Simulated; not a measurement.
Program: an electronic-structure code.

The input (input.yaml):

```yaml
crystal:
  lattice:
    - [11.18, 0.0, 0.0]
    - [0.0, 11.18, 0.0]
    - [0.0, 0.0, 11.18]
  atoms:
    - { symbol: Rb, position: [-0.01691094, -0.01000811, -0.01195296] }
    - { symbol: Rb, position: [0.46032345, -0.00040659, 0.00374789] }
    - { symbol: Rb, position: [0.00738083, 0.46822696, 0.02497052] }
    - { symbol: Rb, position: [-0.02278802, 0.01813825, 0.48467454] }
    - { symbol: Rb, position: [0.31261062, 0.23062728, 0.21383508] }
    - { symbol: Rb, position: [0.48547999, 0.52804191, -0.0128076] }
    - { symbol: Rb, position: [0.56118294, 0.00746884, 0.46836062] }
    - { symbol: Rb, position: [0.73823024, 0.25730985, 0.18958306] }
    - { symbol: Rb, position: [0.00899924, 0.44669478, 0.52503548] }
    - { symbol: Rb, position: [0.19649835, 0.74532398, 0.26411991] }
    - { symbol: Rb, position: [0.25838726, 0.22188611, 0.74788249] }
    - { symbol: Rb, position: [0.45098284, 0.56405485, 0.52327867] }
    - { symbol: Rb, position: [0.76795588, 0.72486042, 0.24253513] }
    - { symbol: Rb, position: [0.79110708, 0.28299856, 0.83019357] }
    - { symbol: Rb, position: [0.24922381, 0.76288299, 0.72575537] }
    - { symbol: Rb, position: [0.75014541, 0.75128543, 0.77635054] }
    - { symbol: H, position: [0.9156422, 0.24376406, 0.0029839] }
basis:
  ecutwfc: 420.0
kpoints:
  mp_grid: { grid: [1, 1, 1] }
hamiltonian:
  xc: pbe
scf:
  occupations: { method: fermi_dirac, width: 0.1 }
  lower_state_search: "off"
  max_iter: 59
md:
  timestep: 0.5
  n_steps: 25
  ensemble: nve
  temperature: 1260.0
  initial_velocities: maxwell_boltzmann
  seed: 701781
  friction: 0.01
```

Run as:

```bash
$ dft run input.yaml --threads 2 --pin off --max-ram 5120MiB --backend cpu --events-out ev --progress --plain --runs-dir out
```

Question: What happens when this is run?

Answer: The input was rejected before any iteration.

```
Error: invalid value for `md.friction`: only applies to ensemble: nvt_langevin or npt_langevin — drop it or switch ensemble
```

Time and hardware: the PBE dynamics run behind this (17 atoms in its input) lasted 0.02 s of wall time on 2 threads of Arm Neoverse V1. The host was shared with other jobs. The program was a development build.
